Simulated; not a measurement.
Md3+, configuration [Rn] 5f12 (the NIST ground configuration).

Method: Dirac Kohn-Sham, PBEsol, spin-unpolarised, spherical densities, point nucleus; open shells fill j = l - 1/2 first; computed with a radial shooting solver on a logarithmic mesh with Libxc functionals.

Energy parts (eV):
part                       energy
total                  -975473.57
kinetic                1275308.11
electron-nucleus      -2591251.04
Hartree                 355800.00
exchange-correlation    -15330.64

Orbitals (lengths in bohr, moments of r in powers of bohr):
| orbital | occ. | eigenvalue (eV) | <r^2> |
|---|---|---|---|
| 1s1/2 | 2 | -146227.4 | 0.0001978 |
| 2s1/2 | 2 | -28352.17 | 0.002869 |
| 2p1/2 | 2 | -27401.18 | 0.001933 |
| 2p3/2 | 4 | -21234.24 | 0.003089 |
| 3s1/2 | 2 | -7381.968 | 0.01868 |
| 3p1/2 | 2 | -6953.430 | 0.01662 |
| 3p3/2 | 4 | -5497.760 | 0.02265 |
| 3d3/2 | 4 | -4852.395 | 0.01679 |
| 3d5/2 | 6 | -4575.521 | 0.01836 |
| 4s1/2 | 2 | -1998.846 | 0.08506 |
| 4p1/2 | 2 | -1801.413 | 0.08393 |
| 4p3/2 | 4 | -1404.352 | 0.1095 |
| 4d3/2 | 4 | -1101.066 | 0.1063 |
| 4d5/2 | 6 | -1031.161 | 0.1140 |
| 4f5/2 | 6 | -631.3554 | 0.1025 |
| 4f7/2 | 8 | -611.8179 | 0.1061 |
| 5s1/2 | 2 | -483.9389 | 0.3456 |
| 5p1/2 | 2 | -402.2882 | 0.3679 |
| 5p3/2 | 4 | -298.2742 | 0.4808 |
| 5d3/2 | 4 | -180.9083 | 0.5778 |
| 5d5/2 | 6 | -165.5967 | 0.6238 |
| 5f5/2 | 6 | -36.6222 | 1.260 |
| 5f7/2 | 6 | -34.3550 | 1.344 |
| 6s1/2 | 2 | -91.4483 | 1.653 |
| 6p1/2 | 2 | -66.7818 | 2.033 |
| 6p3/2 | 4 | -50.0653 | 2.867 |

The highest occupied level is 5f7/2 at -34.355 eV. The density falls to 0.001 e/bohr^3 at r = 3.29 bohr.

Run on one thread of a shared host, so times are rough (Intel(R) Xeon(R) Platinum 8488C): 0.29 s of CPU time, 0.29 s wall, 15 iterations on 2546 mesh points.
